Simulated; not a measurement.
`OC(O)(O)[SiH3]` + `C[NH][AlH][Cl]` → `[SiH3][NH][AlH][Cl]` + `CC(O)(O)O`  (formal exchange of groups at the Si–C bond)

Gas-phase electronic energies from the program, PBE0-D4/def2-TZVP geometries. CCSD(T)/CBS is the MP2 limit (def2-TZVPP, def2-QZVPP) plus CCSD(T) − MP2 in def2-TZVPP, frozen cores. Functionals use def2-TZVPP. Each species was taken in one conformer, which may not be the lowest.

```json
{"species": "`OC(O)(O)[SiH3]`", "ωB97X-V energy (Eh)": "-556.86615"}
{"species": "`C[NH][AlH][Cl]`", "ωB97X-V energy (Eh)": "-798.51642"}
{"species": "`[SiH3][NH][AlH][Cl]`", "ωB97X-V energy (Eh)": "-1049.89156"}
{"species": "`CC(O)(O)O`", "ωB97X-V energy (Eh)": "-305.54378"}
```

Q: Work out ΔE.

A: ΔE = (-1049.89156) + (-305.54378) − (-556.86615) − (-798.51642) = -0.05277 Eh = -1.44 eV. CCSD(T)/CBS gives -1.50 eV.

Largest T1 diagnostic among the species: 0.012.

In def2-TZVPP, CCSD(T) changes the Hartree–Fock value by +0.11 eV (the triples alone add +0.02 eV) and MP2 changes it by +0.05 eV. From PBE to PBE0 (25 % exact exchange), in def2-TZVPP and without D4, ΔE moves by −0.13 eV.

Wall times of runs on species here (9 to 11 atoms): PBE0-D4/def2-TZVPP single point (4 runs), 0.95 to 6.5 s each on 2 to 4 threads; PBE0-D4/def2-TZVP vibrational analysis (2 runs), 3.2 to 4.2 min each on 2 threads. They ran on various AMD EPYC, Arm Neoverse and Intel Xeon processors (where recorded). Some hosts were shared, and the program was a development build.
